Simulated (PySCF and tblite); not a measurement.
PhCHF2, C7H6F2, numbered as in [F:1][CH:2]([F:3])[c:4]1[cH:5][cH:6][cH:7][cH:8][cH:9]1. Level: M06-2X/6-311G**//PBE0-D3(BJ)/def2-SVP, thermal terms from GFN2-xTB, symmetry numbers and mirror pairs counted. Conformers within 3 kcal/mol (GFN2-xTB free energy) were kept, 4 at most. GIAO shieldings: WP04/pcSseg-1. Shifts are against TMS (¹H), TMS (¹³C), CFCl3 (¹⁹F) at the same level. (PySCF 2.14, tblite 0.8.)

Torsions listed: F1–C2–C4–C5.

Two conformers hold nearly all the population. I: 30°; δ(F1/F3) = -136.17 ppm. II: -61°; δ(F1/F3) = -113.51 ppm. The average over the ensemble at 298.15 K is -131.58 ppm.

(1) What populations and free-energy difference follow from a two-state model?

Unscaled ¹⁹F shifts at such levels can be off by tens of ppm; differences between conformers or isomers are more reliable.

Results:

(1) p(I) = (-131.58 − (-113.51))/(-136.17 − (-113.51)) = 0.80, so K = p(II)/p(I) = 0.25 and G(II) − G(I) = −RT ln K = 0.81 kcal/mol. The weights computed directly are 79.8 % and 20.2 %.

Cost: the calculation behind this (15 atoms in its input) took 89 s of wall time on one thread of Arm Neoverse V2. The host was shared with other jobs, which can slow a run.
